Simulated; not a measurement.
Cf I, 98 electrons, occupied as [Rn] 5f10 7s2.

All-electron calculation, scalar-relativistic Kohn-Sham, Slater X-alpha with alpha = 0.696, spin-polarised, spherical densities, finite nucleus; open shells are filled with parallel spins first (spin-orbit coupling, left out, can overturn this in heavy ions); Fermi nuclear charge, rms radius 5.84 fm (estimated from 0.836 A^(1/3) + 0.57 fm). Program: a radial shooting solver on a logarithmic mesh with Libxc functionals.

Energy parts (hartree):
| part | energy |
|---|---|
| total | -32908.9938 |
| kinetic | 39775.0029 |
| electron-nucleus | -84308.9906 |
| Hartree | 12151.1367 |
| exchange | -526.1428 |

Orbitals (lengths in bohr, moments of r in powers of bohr):
orbital	occ.	eigenvalue (hartree)	<r>
1s up	1	-4977.214	0.01240
1s down	1	-4977.215	0.01240
2s up	1	-954.2195	0.05201
2s down	1	-954.2183	0.05201
2p up	3	-774.5769	0.04935
2p down	3	-774.5758	0.04935
3s up	1	-245.7674	0.1344
3s down	1	-245.7477	0.1344
3p up	3	-196.6136	0.1400
3p down	3	-196.5930	0.1400
3d up	5	-157.9149	0.1278
3d down	5	-157.8981	0.1278
4s up	1	-64.81833	0.2890
4s down	1	-64.80366	0.2890
4p up	3	-48.79194	0.3140
4p down	3	-48.77820	0.3140
4d up	5	-34.06696	0.3246
4d down	5	-34.05174	0.3246
4f up	7	-18.97669	0.3154
4f down	7	-18.95559	0.3153
5s up	1	-14.77310	0.5891
5s down	1	-14.70663	0.5883
5p up	3	-9.65563	0.6668
5p down	3	-9.57291	0.6657
5d up	5	-4.66862	0.7730
5d down	5	-4.57292	0.7718
5f up	7	-0.16744	1.185
5f down	3	-0.07580	1.233
6s up	1	-2.08024	1.298
6s down	1	-1.99120	1.306
6p up	3	-0.89325	1.650
6p down	3	-0.82830	1.675
7s up	1	-0.13075	3.909
7s down	1	-0.12237	4.037

The highest occupied level is 5f down at -2.063 eV. The spin density at the nucleus is 1.99 e/bohr^3 (1s 0.06, 2s -3.25, 3s -14.34, 4s 9.96, 5s -57.59, 6s 47.70, 7s 19.45). Spin moment in Bohr magnetons: 4. For comparison, the ionisation energy in NIST's Atomic Spectra Database is 6.282 eV (measured). In exact Kohn-Sham theory the highest level is minus the ionisation energy, but local and semilocal functionals leave it too shallow, through self-interaction and a potential that decays too fast; potentials with the right tail come closer.

Time and hardware: the calculation behind this took 0.29 s (wall time) on one thread (processor not recorded).
